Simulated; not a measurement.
Species: Bh. Configuration: [Rn] 5f12 6d6 7s2 7p1 (not the ground configuration).

Calculated with a radial shooting solver on a logarithmic mesh with Libxc functionals: Dirac Kohn-Sham, PBE, spin-unpolarised, spherical densities, point nucleus; open shells fill j = l - 1/2 first.

Energy parts (hartree):
total: -41882.7745
kinetic: 57887.2418
electron-nucleus: -114220.7155
Hartree: 15092.0480
exchange-correlation: -641.3489

Orbitals (lengths in bohr, moments of r in powers of bohr; r(90%) holds 90 % of the orbital's charge):
[
 {"orbital": "1s1/2", "occ.": "2", "eigenvalue (hartree)": "-6254.075", "r(90%)": "0.0201", "small-component weight": "1.85e-01"},
 {"orbital": "2s1/2", "occ.": "2", "eigenvalue (hartree)": "-1243.422", "r(90%)": "0.0703", "small-component weight": "4.51e-02"},
 {"orbital": "2p1/2", "occ.": "2", "eigenvalue (hartree)": "-1202.940", "r(90%)": "0.0599", "small-component weight": "4.52e-02"},
 {"orbital": "2p3/2", "occ.": "4", "eigenvalue (hartree)": "-893.5045", "r(90%)": "0.0767", "small-component weight": "3.52e-02"},
 {"orbital": "3s1/2", "occ.": "2", "eigenvalue (hartree)": "-328.9005", "r(90%)": "0.171", "small-component weight": "1.58e-02"},
 {"orbital": "3p1/2", "occ.": "2", "eigenvalue (hartree)": "-310.8672", "r(90%)": "0.164", "small-component weight": "1.57e-02"},
 {"orbital": "3p3/2", "occ.": "4", "eigenvalue (hartree)": "-236.7998", "r(90%)": "0.195", "small-component weight": "1.27e-02"},
 {"orbital": "3d3/2", "occ.": "4", "eigenvalue (hartree)": "-210.7446", "r(90%)": "0.173", "small-component weight": "1.26e-02"},
 {"orbital": "3d5/2", "occ.": "6", "eigenvalue (hartree)": "-197.4386", "r(90%)": "0.181", "small-component weight": "1.20e-02"},
 {"orbital": "4s1/2", "occ.": "2", "eigenvalue (hartree)": "-91.70223", "r(90%)": "0.356", "small-component weight": "6.05e-03"},
 {"orbital": "4p1/2", "occ.": "2", "eigenvalue (hartree)": "-83.31028", "r(90%)": "0.355", "small-component weight": "5.93e-03"},
 {"orbital": "4p3/2", "occ.": "4", "eigenvalue (hartree)": "-62.59744", "r(90%)": "0.412", "small-component weight": "4.79e-03"},
 {"orbital": "4d3/2", "occ.": "4", "eigenvalue (hartree)": "-50.11037", "r(90%)": "0.411", "small-component weight": "4.56e-03"},
 {"orbital": "4d5/2", "occ.": "6", "eigenvalue (hartree)": "-46.62468", "r(90%)": "0.426", "small-component weight": "4.32e-03"},
 {"orbital": "4f5/2", "occ.": "6", "eigenvalue (hartree)": "-30.19825", "r(90%)": "0.412", "small-component weight": "3.97e-03"},
 {"orbital": "4f7/2", "occ.": "8", "eigenvalue (hartree)": "-29.19315", "r(90%)": "0.419", "small-component weight": "3.87e-03"},
 {"orbital": "5s1/2", "occ.": "2", "eigenvalue (hartree)": "-22.93856", "r(90%)": "0.698", "small-component weight": "2.22e-03"},
 {"orbital": "5p1/2", "occ.": "2", "eigenvalue (hartree)": "-19.35394", "r(90%)": "0.719", "small-component weight": "2.10e-03"},
 {"orbital": "5p3/2", "occ.": "4", "eigenvalue (hartree)": "-13.63690", "r(90%)": "0.836", "small-component weight": "1.65e-03"},
 {"orbital": "5d3/2", "occ.": "4", "eigenvalue (hartree)": "-8.56728", "r(90%)": "0.911", "small-component weight": "1.42e-03"},
 {"orbital": "5d5/2", "occ.": "6", "eigenvalue (hartree)": "-7.73572", "r(90%)": "0.948", "small-component weight": "1.32e-03"},
 {"orbital": "5f5/2", "occ.": "6", "eigenvalue (hartree)": "-1.88226", "r(90%)": "1.21", "small-component weight": "8.99e-04"},
 {"orbital": "5f7/2", "occ.": "6", "eigenvalue (hartree)": "-1.72296", "r(90%)": "1.24", "small-component weight": "8.63e-04"},
 {"orbital": "6s1/2", "occ.": "2", "eigenvalue (hartree)": "-3.95359", "r(90%)": "1.46", "small-component weight": "6.23e-04"},
 {"orbital": "6p1/2", "occ.": "2", "eigenvalue (hartree)": "-2.74660", "r(90%)": "1.59", "small-component weight": "5.31e-04"},
 {"orbital": "6p3/2", "occ.": "4", "eigenvalue (hartree)": "-1.63921", "r(90%)": "1.94", "small-component weight": "3.64e-04"},
 {"orbital": "6d3/2", "occ.": "4", "eigenvalue (hartree)": "-0.33698", "r(90%)": "2.85", "small-component weight": "1.89e-04"},
 {"orbital": "6d5/2", "occ.": "2", "eigenvalue (hartree)": "-0.25659", "r(90%)": "3.11", "small-component weight": "1.61e-04"},
 {"orbital": "7s1/2", "occ.": "2", "eigenvalue (hartree)": "-0.33046", "r(90%)": "3.94", "small-component weight": "8.85e-05"},
 {"orbital": "7p1/2", "occ.": "1", "eigenvalue (hartree)": "-0.11873", "r(90%)": "5.42", "small-component weight": "4.83e-05"},
 {"orbital": "7p3/2", "occ.": "0", "eigenvalue (hartree)": "-0.04910", "r(90%)": "7.71", "small-component weight": "2.29e-05"}
]

The highest occupied level is 7p1/2 at -3.231 eV. The density falls to 0.001 e/bohr^3 at r = 4.76 bohr. Summed over all electrons, <r^2> = 90.24 bohr^2, which gives a Langevin (diamagnetic) susceptibility term of -71.5 x 10^-6 cm^3/mol.

Cost: the calculation behind this needed 0.33 s of wall time on one thread (processor not recorded).
